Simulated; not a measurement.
Values are calculated unless marked as measured or tabulated.
Question: Code: a radial shooting solver on a logarithmic mesh with Libxc functionals. Model: non-relativistic Kohn-Sham, LDA (Slater exchange, VWN5 correlation), spin-polarised, spherical densities, point nucleus; open shells are filled with parallel spins first (spin-orbit coupling, left out, can overturn this in heavy ions). Response by self-consistent Sternheimer equations with the Hartree and adiabatic LDA kernel. For heavy and open-shell atoms this level of theory can miss by tens of per cent. Estimate the static dipole polarisabilities of F+ ([He] 2s2 2p4) and Cr2+ ([Ar] 3d4) and the C6 coefficients of the three pairs.

Answer: alpha = 1.890 and 4.485 bohr^3; C6 = 3.539 (F+-F+), 6.856 (F+-Cr2+), 13.46 (Cr2+-Cr2+) hartree bohr^6.

Time and hardware: of two timed runs behind this, the shorter took 0.27 s of wall time and the longer 0.56 s, on one thread (processor not recorded).
